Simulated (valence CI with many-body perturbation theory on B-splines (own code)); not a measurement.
**Ra81+: key properties**

Level of theory: valence CI with perturbative core correlation (CI+MBPT): five valence electrons over a frozen Dirac-Fock core [He], a basis of 11 s, 11 p, 10 d, 8 f, 5 g, 2 h functions for each j, with the one-electron correlation potential Σ1 (screened to all orders), the two-electron term Σ2, the three-electron term Σ3, Breit, model QED; selected single and double excitations, second order for the rest, scaled by the run's own slope (own B-spline code, finite nucleus).

No measured spectrum was set against this ion. As an estimate, large intervals hold to a few tenths of a per cent, small ones and those within an open d or f shell to about a per cent. Among the levels kept, up to 8500 cm⁻¹ of a level comes from second order outside the variational space, and about a tenth of that is noise between levels of different J, which matters for small intervals.

Levels are named by their leading jj configuration (3d3/2^4 stands for four electrons in 3d with j = 3/2), which in mixed levels can hold well under half, so a name can repeat and another be missing.

Rates and lifetimes use the calculated energies. Strong lines usually hold to 10 to 20 %, long lifetimes can be off by a factor of two.

(1) What is the ground level?

(2) Among levels below 20931 eV, which E1 lines absorb most strongly from the ground level?

(3) Where does the other parity begin?

(4) Name the longest-lived excited levels whose lifetime is computed, and their main decay.

(5) How well does LS coupling describe the low levels?

(6) What is the ionisation energy?

Results:

(1) (2s^2 2p1/2^2 2p3/2) J=3/2, composition 49 % 2s2 2p3 2P° + 28 % 2s2 2p3 2D° + 23 % 2s2 2p3 4S°, g = 1.290.

(2) to (2s^2 2p1/2^2 3d5/2) J=5/2 at 0.08957 nm, f = 0.546; to (2s^2 2p1/2 2p3/2 3d3/2) J=5/2 at 0.07363 nm, f = 0.480; to (2s^2 2p1/2 2p3/2 3d3/2) J=3/2 at 0.07361 nm, f = 0.285.

(3) At (2s 2p1/2^2 2p3/2^2) J=5/2, 3630 eV.

(4) (2s^2 2p1/2 2p3/2^2) J=5/2 at 3190 eV lives 20.0 ps, mostly by M1 to (2s^2 2p1/2^2 2p3/2) J=3/2; (2s^2 2p1/2 2p3/2^2) J=1/2 at 3262 eV lives 6.61 ps, mostly by M1 to (2s^2 2p1/2^2 2p3/2) J=3/2; (2s^2 2p1/2 2p3/2^2) J=3/2 at 3168 eV lives 3.55 ps, mostly by M1 to (2s^2 2p1/2^2 2p3/2) J=3/2.

(5) Among the lowest 20 levels the leading LS term, summed over configurations, holds 64 % on average. For single configurations the figures are 63 % in LS and 100 % in jj coupling. Terms mix most in the J = 3/2 level at 13493 eV, where the leading one holds 36 %.

(6) 24163 eV; NIST lists 24160 ± 160 eV (theoretical).

Time and hardware: the calculation behind this took 2.6 min (wall time) on one thread of Intel Xeon Platinum 8488C (Sapphire Rapids). The host was shared with other jobs.
